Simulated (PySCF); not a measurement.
Work out the structure from these simulated measurements.

Elements present: C, H, O and Si. Monoisotopic mass: 174.0352 u.

* Rotational structure: rotational constants A, B, C: 1.226, 0.582, 0.513 GHz [GFN2-xTB]
* 1H NMR: chemical shifts (computed TMS as zero) by class: 6.03 (1 H), 5.13 (3 H), 3.35 (3 H), 2.42 (1 H), 2.05 (1 H), 1.65 (1 H), 1.46 (1 H), 1.19 (3 H) ppm [GIAO PBE0/pcSseg-1]
* Dipole: 1.14 D [PBE0/pcSseg-1]
* NMR, other nuclei: isotropic shieldings of nuclei other than C and H, by class: 330 (1 O), 350 (1 Si), 394 (1 Si), 484 (1 Si) ppm [GIAO PBE0/pcSseg-1]
* 13C NMR: chemical shifts (computed TMS as zero) by class: 88.0 (1 C), 77.7 (1 C), 27.5 (1 C), 23.5 (1 C), 19.2 (1 C) ppm [GIAO PBE0/pcSseg-1]

Gas-phase values; electronic properties from PySCF, density fitting. Levels stand in brackets. One conformer (not necessarily the lowest) at the GFN2-xTB geometry, without solvent, vibrations or thermal averaging. NMR classes are plain means over equivalent atoms (diastereotopic ones count apart unless rotation or inversion swaps them), as if these changed places fast.

Question: Which formula fits the mass and the elements?

Answer: C5H14OSi3 (calculated 174.0352). No other formula that holds each of these elements comes within 0.0003 u with a fitting electron parity and a possible valence count.

Question: Propose a structure and show how it fits.

Answer: Numbering: `[CH:1]#[C:2][CH2:3][C@@H:4]([CH3:5])[Si@H:6]([SiH3:7])[O:8][SiH3:9]`. Its formula, C5H14OSi3, gives 2 degrees of unsaturation: 0 rings and 2 π bonds in the structure found. 5 carbons fall into 5 classes; from least to most shielded: alkyne carbon [C2] (88.0 ppm), terminal alkyne carbon [C1] (77.7 ppm), sp3 carbon bound to silicon [C4] (27.5 ppm), propargylic carbon [C3] (23.5 ppm), methyl carbon [C5] (19.2 ppm). Hydrogen classes from least to most shielded: 1 H on an oxygen-bound silicon, Si6 (6.03 ppm), 3 H on an oxygen-bound silicon, Si9 (5.13 ppm), 3 H on an SiH3 silicon, Si7 (3.35 ppm), 1 H on a propargylic carbon, C3 (2.42 ppm), 1 H on a propargylic carbon, C3 (2.05 ppm), 1 H on an sp3 carbon bound to silicon, C4 (1.65 ppm), 1 H on a terminal alkyne carbon, C1 (1.46 ppm), 3 H on a methyl carbon, C5 (1.19 ppm, a mean of values up to 0.7 ppm apart in this geometry). The other shieldings belong to: 330 ppm, siloxane oxygen [O8]; 350 ppm, oxygen-bound silicon [Si6]; 394 ppm, oxygen-bound silicon [Si9]; 484 ppm, SiH3 silicon [Si7]. The optimised geometry has point group C1 and is an asymmetric top. Structure: `C#CC[C@@H](C)[Si@H]([SiH3])O[SiH3]`. Computed isomers that give other values at the same levels: `C=C(C)[SiH2]O[SiH]1C[SiH2]C1` (13C chemical shifts (computed TMS as zero) by class: 152.0 (1 C), 135.3 (1 C), 23.8 (1 C), 7.6 (2 C) ppm); `[SiH3]/C=C/[Si@@H](O[SiH3])C1CC1` (13C chemical shifts (computed TMS as zero) by class: 161.0 (1 C), 149.0 (1 C), 3.4 (1 C), 1.9 (1 C), -0.8 (1 C) ppm); `O=CC([SiH3])([SiH3])[SiH2]C1CC1` (13C chemical shifts (computed TMS as zero) by class: 208.2 (1 C), 29.6 (1 C), 4.6 (2 C), -5.9 (1 C) ppm). The assignments are read from this structure; whether some other isomer fits the data as well wasn't checked. The mirror image fits equally.

The values belong to the conformer `[CH:1]#[C:2][CH2:3][C@@H:4]([CH3:5])[Si@H:6]([SiH3:7])[O:8][SiH3:9]`: C2–C3–C4–C5 175°, C3–C4–Si6–Si7 -65°, C4–Si6–O8–Si9 46°.

Timing: 4 timed runs behind this (PBE0/pcSseg-1 NMR shielding; inputs of 23 atoms) took 1.9 to 2.4 min of wall time each, on one thread of Arm Neoverse N1. The hosts were shared with other jobs.
